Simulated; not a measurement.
Valence configurations of Db (all share [Rn]). All-electron calculation, non-relativistic Kohn-Sham, r2SCAN, spin-unpolarised, spherical densities, point nucleus; meta-GGA in the generalised Kohn-Sham scheme; relativity is left out, which matters for an element this heavy. Program: a radial shooting solver on a logarithmic mesh with Libxc functionals. Energies are relative to 5f14 6d3 7s2; eigenvalues in eV.

valence           E (eV)    e(5f)    e(6d)   e(7p)   e(7s)
5f14 6d3 7s2       0.000  -37.797   -5.386       -  -4.330
5f12 6d5 7s2      74.730  -49.919   -7.575       -  -4.526
5f14 6d2 7s2 7p1   4.833  -41.742   -8.107  -2.430  -5.727
5f13 6d3 7s2 7p1  40.923  -47.960   -9.409  -2.454  -5.908
5f14 6d1 7s2 7p2  11.382  -45.717  -10.727  -3.303  -6.983
5f13 6d3 7s1 7p2  44.376  -48.998  -10.302  -2.929  -6.380
5f11.5 6d5.5 7s2  96.528  -52.959   -8.108       -  -4.560
5f13 6d4 7s2      34.882  -43.853   -6.494       -  -4.442
5f13 6d5 7p1      35.789  -42.275   -5.763  -1.535       -
5f12 6d3 7s2 7p2  91.144  -58.376  -13.575  -3.394  -7.394

NIST lists [Rn] 5f14 6d3 7s2 as the ground configuration; this level of theory agrees among the configurations tried. The energies are those of spherical spin-averaged densities, not of single terms. Relativity is left out, which favours d and f over s occupation in heavy atoms.

Timing: 10 timed runs behind this took 0.14 to 0.16 s of wall time each (median 0.15 s), on one thread (processor not recorded).
